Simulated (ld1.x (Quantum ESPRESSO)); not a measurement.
**Before and after: TM semilocal potential for Np**

- Element: Np (Z = 93)
- Generator: ld1.x (Quantum ESPRESSO) 7.5
- Type: norm-conserving Troullier–Martins (semilocal form)
- Functional: Wu–Cohen
- Relativity: scalar-relativistic
- Frozen core: [Xe] 4f14 5d10 6s2
- Valence charge: 13
- Reference configuration: 5f4 6p6 6d1 7s2 7p0
- Partial waves: 7s (bound): rc 3.10 bohr; 6p (bound): rc 1.80 bohr; 6d (bound): rc 3.35 bohr; 5f (bound): rc 1.80 bohr
- Local potential: the f channel
- Core correction: none

All-electron outer shells of the reference configuration (Wu–Cohen, scalar-relativistic, ld1.x):

```json
{"shell": "5d", "level (eV)": "-104.61", "outermost node (bohr)": "0.42", "outermost maximum (bohr)": "0.78"}
{"shell": "6s", "level (eV)": "-49.98", "outermost node (bohr)": "0.76", "outermost maximum (bohr)": "1.32"}
{"shell": "6p", "level (eV)": "-23.99", "outermost node (bohr)": "0.87", "outermost maximum (bohr)": "1.58"}
{"shell": "7s", "level (eV)": "-4.34", "outermost node (bohr)": "1.71", "outermost maximum (bohr)": "3.42"}
{"shell": "5f", "level (eV)": "-4.26", "outermost node (bohr)": "0.43", "outermost maximum (bohr)": "1.02"}
{"shell": "6d", "level (eV)": "-2.29", "outermost node (bohr)": "1.05", "outermost maximum (bohr)": "2.35"}
{"shell": "7p", "level (eV)": "-1.09", "outermost node (bohr)": "2.17", "outermost maximum (bohr)": "4.79"}
```

Change: wave 5f (bound): rc 1.80 bohr becomes 5f (bound): rc 2.54 bohr.

Cutoffs: the cutoffs (Ry, on a coarse ladder) from which the occupation-weighted sum of valence levels, in a spherical-Bessel basis at the reference potential, stays within 10 and 1 mRy of its value at 400 Ry; they do not see the model core or the augmentation charge, which bear on the density cutoff. Errors are all-electron minus pseudo energies relative to the spin-unpolarised reference configuration.

Task: Predict the effect on cutoff, ghosts and configuration errors.

Result: The potential gets softer (90 Ry and 100 Ry → 55 Ry and 90 Ry); of the 7 tests that both files solve, the error grows in 0 and shrinks in 2 by more than 15 % and 0.3 meV (median size 13.0 → 7.6 meV); the range in which the f phases agree narrows (upper end 3.7 → 0.6); neither file shows a bound ghost. A larger radius leaves more room for a smooth pseudo-wave, so fewer plane waves are needed. A semilocal file is local in each channel, so a ghost entry of none says nothing of the separable form that plane-wave codes build from it.

| quantity | base | changed |
| --- | --- | --- |
| cutoff, loose | 90 Ry | 55 Ry |
| cutoff, tight | 100 Ry | 90 Ry |
| loose cutoff by channel (10 mRy a level) | s 6 Ry, p 25 Ry, d 8 Ry, f 80 Ry | s 6 Ry, p 25 Ry, d 8 Ry, f 50 Ry |
| bound ghosts | none | none |
| error for 5f4 6p6 6d1 7s1 7p0, meV [ΔE 6.85 eV] | -7.4 | -7.2 |
| error for 5f4 6p6 6d1 7s0 7p0, meV [ΔE 19.04 eV] | -32 | -31 |
| error for 5f4 6p6 6d0 7s0 7p0, meV [ΔE 37.36 eV] | -13 | -7.6 |
| error for 5f5 6p6 6d0 7s2 7p0, meV [ΔE -0.95 eV] | -87 | -4.6 |
| error for 5f4 6p6 6d2 7s1 7p0, meV [ΔE 2.12 eV] | -8.0 | -8.1 |
| error for 5f4 6p6 6d2 7s0 7p0, meV [ΔE 8.47 eV] | -34 | -35 |
| error for 5f4 6p6 6d1 7s1.5 7p0, meV [ΔE 2.79 eV] | -2.4 | -2.4 |
| s: phases at 3.66 bohr within 0.05 rad from the reference energy up to (Ry; the scan ends near 5) | n/a | n/a |
| p: phases at 3.66 bohr within 0.05 rad from the reference energy up to (Ry; the scan ends near 5) | 3.6 | 3.6 |
| d: phases at 3.66 bohr within 0.05 rad from the reference energy up to (Ry; the scan ends near 5) | 1.4 | 1.4 |
| f: phases at 3.66 bohr within 0.05 rad from the reference energy up to (Ry; the scan ends near 5) | 3.7 | 0.6 |

Of two timed runs behind this, the shorter took 3.1 s of wall time and the longer 4.3 s, on one thread (processor not recorded).
